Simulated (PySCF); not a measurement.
C₆H₈N (doublet state).
Atom-mapped SMILES: `[CH2:1][C@H:2]([NH2:3])[CH:4]=[C:5]1[CH:6]=[CH:7]1` (hydrogens: H8, H9 on C1; H10 on C2; H11, H12 on N3; H13 on C4; H14 on C6; H15 on C7)

Geometry (GFN2-xTB, Å), atoms numbered from 1 in this order:
```xyz
15
C6H8N angstrom
C     -1.6875    0.8436    0.6038
C     -1.0702    0.1334   -0.5273
N     -1.9710   -0.8214   -1.1509
C      0.1751   -0.5246    0.0780
C      1.3949   -0.0952   -0.1461
C      2.8401   -0.1354    0.0035
C      2.3401    0.7996   -0.7878
H     -2.2987    0.3047    1.3027
H     -1.3231    1.8109    0.8865
H     -0.7451    0.8377   -1.3015
H     -1.4629   -1.4018   -1.8105
H     -2.3784   -1.4281   -0.4467
H     -0.0113   -1.3441    0.7577
H      3.6891   -0.5998    0.4438
H      2.5045    1.6284   -1.4327
```

The hyperfine couplings belong to this conformer and change with its torsions.

Computed, not measured: UKS B3LYP, pcH-1 on C H N, non-relativistic, mean-field spin-orbit, GIAO in PySCF. Geometry: GFN2-xTB, one conformer, isolated molecule. The geometry wasn't refined by DFT: couplings that depend on bond lengths, twists or pyramidal angles can differ widely from those at the functional's own minimum. No stability test was run, so a lower SCF solution isn't excluded.

The Mulliken spin populations are largest on C1 (+1.04), C5 (+0.08) and C2 (-0.07). C1 is the only atom above +0.15. The angles at C1 add up to 357.9°, so it is nearly planar; its axial dipolar tensor and the negative couplings of its protons fit spin in a p orbital normal to that plane.

Task: McConnell's relation a(H) = Q·ρ ties the coupling of a proton on a planar π carbon to the spin population of that carbon. What Q do the computed values give?

Result: 
| H | C | ρ(C) | a(H) (G) | a/ρ (G) |
| --- | --- | --- | --- | --- |
| H8 | C1 | +1.040 | -20.69 | -19.9 |
| H9 | C1 | +1.040 | -21.00 | -20.2 |

These protons share one ρ (within 0.01), so their mean ratio, Q = -20.0 G, is no test of linearity. In every row coupling and population have opposite signs.

Couplings in gauss use g_iso = 2.0025.

Hardware: an Arm Neoverse V1 with one thread, no GPU, shared host with 32 logical CPUs at a one-minute load of 11. Cost: 49 s of wall time (with the writing of density and orbital grids), 0.92 GiB resident at most.
